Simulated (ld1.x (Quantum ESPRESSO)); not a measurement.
Scattering properties, TM semilocal potential for europium (Eu)

europium, norm-conserving Troullier–Martins (semilocal form), made with ld1.x (Quantum ESPRESSO) 7.5 (PBEsol, scalar-relativistic). Core [Kr] 4d10 4f7, reference 5s2 5p6 5d0 6s1 6p0 (charge +1). Waves: 5s (bound): rc 1.65 bohr; 5p (bound): rc 2.00 bohr; 5d (bound, empty): rc 2.55 bohr. Local part: the d channel. Core correction: none.

Occupied shells without a wave of their own: 6s. They enter only through the test configuration that unscreens the potential.

The phase is arctan(r·u′/u) with u = r·R(r), unwrapped; energies in Ry, scanned from -6 to 5 Ry. A pole is an energy at which the radial function vanishes at the test radius. The pseudo phase is shifted by a multiple of π to meet the all-electron one at the reference energy, and phase errors are pseudo minus all-electron; the curves can meet again beyond the range given. Levels narrower than the energy grid can be missing from the lists of poles.

| channel | radius (bohr) | reference energy (Ry) | poles, all-electron | poles, pseudo | unbroken range about the reference energy with phases within 0.05 rad | phase error 1 Ry above the reference energy (rad) |
| --- | --- | --- | --- | --- | --- | --- |
| s | 2.75 | -3.75 | -3.64, 3.05 | -3.64, 2.58 | below -0.6 | -0.001 |
| p | 2.75 | -2.21 | -1.93, 4.54 | -1.93, 3.96 | below 0.4 | -0.003 |
| d | 2.75 | -0.52 | 0.53 | 0.52 | below 2.6 | -0.001 |

A Bessel basis up to 400 Ry misses an occupied level by 0.05 Ry, so cutoffs and ghosts were not judged.

Phases in the d channel:

| E (Ry) | all-electron | pseudo |
| --- | --- | --- |
| -6.00 | 1.413 | 1.413 |
| -5.48 | 1.404 | 1.404 |
| -4.96 | 1.394 | 1.394 |
| -4.44 | 1.382 | 1.382 |
| -3.92 | 1.367 | 1.367 |
| -3.40 | 1.347 | 1.347 |
| -2.88 | 1.319 | 1.319 |
| -2.36 | 1.278 | 1.278 |
| -1.84 | 1.207 | 1.207 |
| -1.32 | 1.047 | 1.046 |
| -0.80 | 0.390 | 0.390 |
| -0.28 | -1.127 | -1.127 |
| 0.24 | -1.488 | -1.490 |
| 0.76 | -1.619 | -1.621 |
| 1.28 | -1.706 | -1.710 |
| 1.80 | -1.796 | -1.805 |
| 2.32 | -1.931 | -1.954 |
| 2.84 | -2.235 | -2.327 |
| 3.36 | -3.203 | -3.481 |
| 3.88 | -4.133 | -4.239 |
| 4.40 | -4.418 | -4.466 |
| 4.92 | -4.537 | -4.567 |

Run time: the calculation behind this needed 5 s of wall time on one thread (processor not recorded).
